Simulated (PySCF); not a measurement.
PBE against CAM-B3LYP for molecules with a metal or metalloid centre: HOMO–LUMO gap of the Kohn–Sham levels.

Values in eV, from PySCF. Where two bases are given, the first is that of PBE. CAM-B3LYP is a level with its own limits.

```
system                                         basis   PBE  CAM-B3LYP  PBE − CAM-B3LYP
-----------------------------------------  ---------  ----  ---------  ---------------
C[Si](C)(O)[SiH2][SiH2]N singlet            def2-SVP  4.61       9.08            -4.46
Ga(H)2(nPr) singlet                        def2-TZVP  4.17       8.38            -4.20
In(H)(OH)2(py) singlet                      def2-SVP  2.51       7.69            -5.17
C[SiH2]C#C[Si](F)(F)F singlet              def2-TZVP  5.45      10.03            -4.58
C[Si](O)(O)/C=C/[SiH2]N singlet             def2-SVP  4.22       9.28            -5.06
C[SiH2]N(C)[SiH2]N singlet                  def2-SVP  5.55      10.10            -4.55
In(OH)(SH)2 singlet                        def2-TZVP  3.67       7.99            -4.32
C[Si](C)(C)[SiH2][Si](F)(F)F singlet        def2-SVP  5.88      10.23            -4.34
Se(Cl)(NH2) singlet                        def2-TZVP  2.80       7.34            -4.54
Te(I)(iPr) singlet                         def2-TZVP  1.71       5.69            -3.98
Zn(OH)(SeH) singlet                        def2-TZVP  4.11       8.19            -4.08
Ge(Cl)3(OSiH3) singlet                     def2-TZVP  4.94       9.89            -4.95
[CH3][Al]([CH3])[SiH2][Si](C)(O)O singlet   def2-SVP  4.52       8.64            -4.12
C[SiH2]CCB(O)O singlet                      def2-SVP  6.81      11.29            -4.48
Al(OMe)2(OiPr) singlet                      def2-SVP  5.42      10.22            -4.80
C[SiH2]N[SiH](C)C singlet                   def2-SVP  5.90      10.54            -4.65
Ga(Me)2(OH)(HOMe) singlet                   def2-SVP  5.27       9.71            -4.44
Ge(OH)3(nBu) singlet                        def2-SVP  6.16      10.85            -4.69
Ge(F)3(Vi) singlet                         def2-TZVP  5.55      10.26            -4.71
Mn(CO)5(H) singlet                         def2-TZVP  4.40       9.14            -4.74
Si(OMe)4 singlet                            def2-SVP  6.96      11.89            -4.93
Ru(CO)5 singlet                            def2-TZVP  3.61       7.97            -4.37
Al2(mu-OH)2(H)4 singlet                    def2-TZVP  5.02       9.35            -4.33
Ba(F)2 singlet                             def2-TZVP  4.40       8.61            -4.21
```

The mean difference from CAM-B3LYP is -4.53 eV (median -4.51) and the mean absolute one 4.53 eV (median 4.51); PBE lies above in 0 and below in 24 of 24 cases. It is closest for Te(I)(iPr) singlet (-3.98), Zn(OH)(SeH) singlet (-4.08), [CH3][Al]([CH3])[SiH2][Si](C)(O)O singlet (-4.12) and furthest off for In(H)(OH)2(py) singlet (-5.17), C[Si](O)(O)/C=C/[SiH2]N singlet (-5.06), Ge(Cl)3(OSiH3) singlet (-4.95).
